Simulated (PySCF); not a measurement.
Successive ionisation energies of neptunium

Calculated with PySCF 2.14, two-component X2C-1e (Gaussian nucleus, no Breit or QED terms), each ion in its own even-tempered basis; GMP2 freezes the deep shells of the larger ions and drops the highest virtual spinors; eV.

```tsv
ion	configuration	GHF (spin-free)	GHF (screened spin-orbit)	GMP2 (screened spin-orbit)	NIST	kind
Np⁵⁹⁺	[Ar] 3d10 4s2 4p4	3939.7	3862.6	3863.5	3872 ± 7	theoretical
Np⁶⁰⁺	[Ar] 3d10 4s2 4p3	4039.9	3940.4	3941.4	3947 ± 10	theoretical
Np⁶¹⁺	[Ar] 3d10 4s2 4p2	4111.3	4341.2	4342.8	4353 ± 12	theoretical
Np⁶²⁺	[Ar] 3d10 4s2 4p1	4188.1	4431.1	4431.7	4441 ± 15	theoretical
Np⁶³⁺	[Ar] 3d10 4s2	4636.4	4635.0	4638.0	4658 ± 19	theoretical
Np⁶⁴⁺	[Ar] 3d10 4s1	4718.5	4717.1	4718.5	4744 ± 24	theoretical
Np⁶⁵⁺	[Ar] 3d10	7692.7	7610.8	7612.2	7610 ± 30	theoretical
Np⁶⁶⁺	[Ar] 3d9	7855.4	7776.0	7777.5	7770 ± 40	theoretical
Np⁶⁷⁺	[Ar] 3d8	8031.1	7951.0	7952.1	7950 ± 40	theoretical
Np⁶⁸⁺	[Ar] 3d7	8208.5	8137.7	8137.9	8130 ± 50	theoretical
Np⁶⁹⁺	[Ar] 3d6	8375.9	8315.7	8315.4	8310 ± 50	theoretical
Np⁷⁰⁺	[Ar] 3d5	8609.1	8488.6	8488.5	8480 ± 60	theoretical
```

Problem. Where is the largest relative jump?

Solution. From Np⁶⁴⁺ to Np⁶⁵⁺: 4718.5 to 7612.2 eV, where the electron removed from [Ar] 3d10 comes from a deeper shell or subshell.
